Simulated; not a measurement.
Isolated molecules relaxed with PBE0-D4/def2-TZVP; ΔE leaves out vibrations. CCSD(T)/CBS is the MP2 limit (def2-TZVPP, def2-QZVPP) plus CCSD(T) − MP2 in def2-TZVPP, frozen cores. This one scheme is used for every species. Each species was taken in one conformer, which may not be the lowest.

`COCS` + `[NH2][Al]([Cl])[Cl]` → `C[NH][Al]([Cl])[Cl]` + `OCS`  (substitution at a C–O bond)

```json
{"species": "`COCS`", "CCSD(T)/CBS(def2) energy (Eh)": "-552.63889"}
{"species": "`[NH2][Al]([Cl])[Cl]`", "CCSD(T)/CBS(def2) energy (Eh)": "-1217.66844"}
{"species": "`C[NH][Al]([Cl])[Cl]`", "CCSD(T)/CBS(def2) energy (Eh)": "-1256.91293"}
{"species": "`OCS`", "CCSD(T)/CBS(def2) energy (Eh)": "-513.38917"}
```

Work out ΔE.

ΔE = (-1256.91293) + (-513.38917) − (-552.63889) − (-1217.66844) = 0.00523 Eh = +3.3 kcal/mol.

Largest T1 diagnostic among the species: 0.011.

Wall times of runs on species here: PBE0-D4/def2-TZVP vibrational analysis (3 runs), 35 s to 1.8 min each. They ran on 2 to 4 threads of Arm Neoverse V2 or Intel Xeon Platinum 8488C (where recorded). Some shared hosts; development build.
